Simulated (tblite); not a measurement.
Compound: C₃H₁₁NOSi₃.
Z-matrix (Å and degrees, GFN2-xTB geometry), rows numbered from 1:
```
C 
N   1  1.4451
Si  2  1.7161  1  123.14
C   3  1.9451  2  107.33  1   170.38
O   4  1.2076  3  132.70  2    82.96
Si  4  1.9458  3   94.21  2  -103.83
C   6  1.9217  4   84.43  3    -8.76
Si  7  1.8936  3  119.92  2   -28.72
H   1  1.0952  2  112.55  3    84.04
H   1  1.0868  2  108.61  3   -35.95
H   1  1.0912  2  109.98  3  -154.82
H   2  1.0091  1  111.69  3  -148.92
H   3  1.4714  2  115.74  1   -56.30
H   6  1.4627  4  116.77  3  -125.52
H   6  1.4618  4  112.36  3   106.12
H   7  1.0935  3  108.54  2  -150.28
H   8  1.4673  7  109.66  3   175.97
H   8  1.4708  7  109.55  3   -65.52
H   8  1.4630  7  111.22  3    55.34
```

Calculated harmonic vibrations of the isolated species, GFN2-xTB (tblite), most abundant isotopes, no scaling. This tight-binding method is rough: wavenumbers can miss measured ones by several per cent, in bad cases by 10 to 20. Modes of hydrogen on silicon can be 10 to 20 % off. One conformer, not necessarily the lowest.

Harmonic wavenumbers (cm⁻¹): 26.7, 79.5, 98.3, 115.9, 145.3, 152.4, 161.7, 197.4, 278.7, 284.0, 345.3, 351.7, 437.4, 456.9, 478.9, 488.6, 508.5, 515.6, 558.4, 597.2, 654.5, 686.5, 725.8, 743.2, 771.2, 791.6, 799.4, 804.1, 833.4, 890.8, 1027.4, 1060.8, 1072.2, 1107.1, 1152.6, 1353.5, 1419.0, 1488.5, 1499.3, 1738.9, 2171.3, 2192.0, 2224.8, 2249.6, 2263.6, 2270.9, 2916.8, 2924.1, 2981.4, 3041.7, 3438.9.

A = 1345, B = 1064, C = 662.6 MHz; mass 161.015 u (most abundant isotopes); point group C1, symmetry number 1.

Problem. Zero-point energy?

Solution. ½Σν̃ = 27787 cm⁻¹ = 79.45 kcal/mol.

Problem. What is S at 298.15 K and 1 bar for an ideal gas of classical rigid rotors and harmonic oscillators?

Solution. Translation 41.16, rotation 30.21, vibration 40.14: S = 111.5 cal/(mol K).

Problem. And Cp and H(298.15 K) − H(0)?

Solution. Cp = 48.80 cal/(mol K), of which vibrations give 40.85 (their classical limit is 51 R = 101.3); H(298.15 K) − H(0) = 8.67 kcal/mol without the zero-point energy, 6.30 from vibrations.

Problem. How do the functions run with temperature in this model?

Solution. 
```json
{"T (K)": "100", "S (cal/(mol K))": "74.5", "Cp (cal/(mol K))": "22.6", "H − H(0) (kcal/mol)": "1.48", "G − H(0) (kcal/mol)": "-5.97", "ln q(vib)": "2.48"}
{"T (K)": "200", "S (cal/(mol K))": "94.5", "Cp (cal/(mol K))": "36.7", "H − H(0) (kcal/mol)": "4.45", "G − H(0) (kcal/mol)": "-14.45", "ln q(vib)": "6.04"}
{"T (K)": "300", "S (cal/(mol K))": "111.8", "Cp (cal/(mol K))": "49.0", "H − H(0) (kcal/mol)": "8.76", "G − H(0) (kcal/mol)": "-24.78", "ln q(vib)": "9.63"}
{"T (K)": "500", "S (cal/(mol K))": "141.2", "Cp (cal/(mol K))": "66.0", "H − H(0) (kcal/mol)": "20.41", "G − H(0) (kcal/mol)": "-50.19", "ln q(vib)": "16.53"}
{"T (K)": "800", "S (cal/(mol K))": "175.8", "Cp (cal/(mol K))": "81.1", "H − H(0) (kcal/mol)": "42.68", "G − H(0) (kcal/mol)": "-97.97", "ln q(vib)": "25.76"}
{"T (K)": "1000", "S (cal/(mol K))": "194.6", "Cp (cal/(mol K))": "87.6", "H − H(0) (kcal/mol)": "59.59", "G − H(0) (kcal/mol)": "-135.06", "ln q(vib)": "31.21"}
```

q(vib) and H(0) count from the zero-point level.

Problem. Blend soft modes into free rotors: weight 1/[1 + (100 cm⁻¹/ν̃)⁴] for the oscillator and the rest for a rotor with moment μB/(μ + B), μ = h/(8π²ν), B = 10⁻⁴⁴ kg m². What vibrational entropy results?

Solution. 37.12 cal/(mol K) in place of 40.14, which changes −T·S at 298.15 K by +0.90 kcal/mol.

Problem. Which modes carry the vibrational entropy at 298.15 K?

Solution. 26.7 cm⁻¹: 6.06; 79.5 cm⁻¹: 3.90; 98.3 cm⁻¹: 3.49; 115.9 cm⁻¹: 3.17; 145.3 cm⁻¹: 2.73; 152.4 cm⁻¹: 2.64 cal/(mol K); the other 45 give 18.15 together.

Problem. What must be added to the electronic energy to get the Gibbs energy at 298.15 K and 1 bar?

Solution. ZPE + [H(298.15 K) − H(0)] − T·S = 79.45 + 8.67 − 33.25 = 54.87 kcal/mol.

Hindered rotation and anharmonicity are outside this model. Other conformers, if any are populated, would add a mixing term that is left out. The structure is chiral; the term R ln 2 for an equal mix with its mirror image is left out.

Time and hardware: the GFN2-xTB harmonic vibrations run behind this (19 atoms in its input) took 3.6 s on one thread of AMD EPYC. The host was shared, so the time is rough.
